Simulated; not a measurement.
Removal energies from the thorium ion Th11+, [Xe] 4f14 5d10 6s1, by Delta-SCF beside the eigenvalue of the level emptied. Method: scalar-relativistic Kohn-Sham, PBEsol, spin-polarised, spherical densities, finite nucleus; Fermi nuclear charge, rms radius of each element as measured or else 0.836 A^(1/3) + 0.57 fm; computed with a radial shooting solver on a logarithmic mesh with Libxc functionals. Open shells are filled with parallel spins first.

| removed from | final configuration | Delta-SCF (eV) | -eigenvalue (eV) |
|---|---|---|---|
| 6s | [Xe] 4f14 5d10 | 185.51 | 177.95 |
| 5d | [Xe] 4f14 5d9 6s1 | 246.02 | 234.48 |
| 5p | [Kr] 4d10 4f14 5s2 5p5 5d10 6s1 | 349.00 | 336.25 |
| 5s | [Kr] 4d10 4f14 5s1 5p6 5d10 6s1 | 443.38 | 429.57 |

Time and hardware: 5 timed runs behind this took 0.22 to 0.23 s of wall time each (median 0.22 s), on one thread (processor not recorded).
